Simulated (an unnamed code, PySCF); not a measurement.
C₂H₆F₂Si, SMILES C[Si](C)(F)F. Atoms are numbered in the order given.

```xyz
11

C      1.4743    -1.0645     0.0923
Si    -0.0262     0.0122    -0.0380
C     -1.5730    -0.6890     0.6992
F      0.2909     1.4421     0.6681
F     -0.2973     0.3478    -1.6056
H      1.3101    -2.0266    -0.4187
H      2.3464    -0.5754    -0.3687
H      1.7150    -1.2727     1.1470
H     -2.4144     0.0110     0.5790
H     -1.8432    -1.6381     0.2094
H     -1.4394    -0.8838     1.7752
```

The structure is a stationary point at ωB97X-D3(BJ)/def2-SVP.

Two levels are set side by side: PBE-D3(BJ)/def2-SVP (unnamed code) and ωB97X-D3(BJ)/def2-SVP (PySCF). Each level has its own optimised geometry; the coordinates shown are those of the second. Frequencies come from the Hessian of PySCF at each geometry. Differences are taken from unrounded values.

```tsv
quantity	ωB97X-D3(BJ)
mean bond length (Å)	1.356
bond C1–Si2 (Å)	1.851
bond Si2–C3 (Å)	1.851
bond Si2–F4 (Å)	1.626
bond Si2–F5 (Å)	1.626
bond C1–H6 (Å)	1.102
bond C1–H7 (Å)	1.101
bond C1–H8 (Å)	1.102
bond C3–H9 (Å)	1.101
bond C3–H10 (Å)	1.102
bond C3–H11 (Å)	1.102
highest harmonic wavenumber (cm⁻¹)	3181
mean harmonic wavenumber (cm⁻¹)	1303
zero-point energy (kcal/mol)	50.29
```

Q: What does PBE-D3(BJ) give, and how far is it from ωB97X-D3(BJ)? (An estimate is asked for; the answer gives what the named calculation found.)

A: 
| quantity | PBE-D3(BJ) | PBE-D3(BJ) minus ωB97X-D3(BJ) |
|---|---|---|
| mean bond length (Å) | 1.365 | 0.009 |
| bond C1–Si2 (Å) | 1.861 | 0.010 |
| bond Si2–C3 (Å) | 1.861 | 0.010 |
| bond Si2–F4 (Å) | 1.638 | 0.012 |
| bond Si2–F5 (Å) | 1.638 | 0.012 |
| bond C1–H6 (Å) | 1.109 | 0.007 |
| bond C1–H7 (Å) | 1.108 | 0.007 |
| bond C1–H8 (Å) | 1.109 | 0.007 |
| bond C3–H9 (Å) | 1.108 | 0.007 |
| bond C3–H10 (Å) | 1.109 | 0.007 |
| bond C3–H11 (Å) | 1.109 | 0.007 |
| highest harmonic wavenumber (cm⁻¹) | 3087 | -94 |
| mean harmonic wavenumber (cm⁻¹) | 1257 | -46 |
| zero-point energy (kcal/mol) | 48.52 | -1.77 |

GGA bonds tend to be longer and softer than those of functionals with exact exchange. Differences between two approximate levels are no errors against the true value.
